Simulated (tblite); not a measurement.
Task: Give a GFN2-xTB geometry of `C1[S@](C[C@H](CC(F)(F)F)C1)=O`.

Result: 
```
atom  x, y, z in Å
O1    -2.8227    1.9743    0.1065
S2    -2.6372    0.6161   -0.3968
C3    -1.9513   -0.3609    1.0396
C4    -0.5470   -0.8110    0.6841
C5     0.0572    0.3087   -0.1646
C6     1.4144   -0.0418   -0.7827
C7     2.5147   -0.2002    0.2489
F8     2.3972   -1.3212    0.9777
F9     2.5610    0.8160    1.1204
F10    3.7236   -0.2602   -0.3333
C11   -0.9792    0.5843   -1.2420
H12   -1.9610    0.3320    1.8789
H13   -2.6236   -1.1901    1.2443
H14   -0.5788   -1.7337    0.1001
H15    0.0351   -1.0010    1.5857
H16    0.1683    1.2060    0.4535
H17    1.3560   -0.9768   -1.3442
H18    1.7300    0.7546   -1.4599
H19   -0.8427    1.5373   -1.7461
H20   -1.0190   -0.2217   -1.9732
```

Any rigid rotation of these coordinates is as good. Atoms count from 1 in this order. Of the pairs four or more bonds apart, F8···H15 is among the closest relative to their van der Waals radii: 2.46 Å, 92 % of the sum of Bondi's values. S2 (sulfinyl sulfur) is pyramidal (angles 106.6°, 105.6° and 90.8°, sum 302.9°, 0.76 Å off the plane of its three neighbours). The 5-membered ring S2–C3–C4–C5–C11 has internal angles of 90.8° to 108.4° (sum 517°, against 540° for a flat polygon); it is puckered, 0.20 Å rms from its mean plane, widest ring torsion 51°. All 3 C–F bonds measure 1.340 to 1.343 Å.

Bonds between heavy atoms (Å): O1=S2 1.460, S2–C3 1.868, C3–C4 1.517, C4–C5 1.529, C5–C6 1.532, C6–C7 1.517, C7–F8 1.342, C7–F9 1.340, C7–F10 1.343, C5–C11 1.520, S2–C11 1.861.

The geometry is computed with GFN2-xTB (gas phase).

Point group: C1 (no symmetry element, even within 0.4 Å). Its GFN2-xTB frequencies are all real (lowest 24 cm⁻¹). The numbers are those of one conformer (C4–C5–C6–C7 -67°, O1–S2–C3–C4 -115°, S2–C3–C4–C5 34°, C3–C4–C5–C6 -172°, C4–C5–C11–S2 44°). 3 starts were optimised and ended at 0.00, 0.12 and 0.13 kcal/mol (GFN2-xTB); the lowest of these is shown.

On one thread of an Intel Xeon at 2.70 GHz, no GPU (shared host), this took 1.9 s. That covers the optimisation of the geometry.
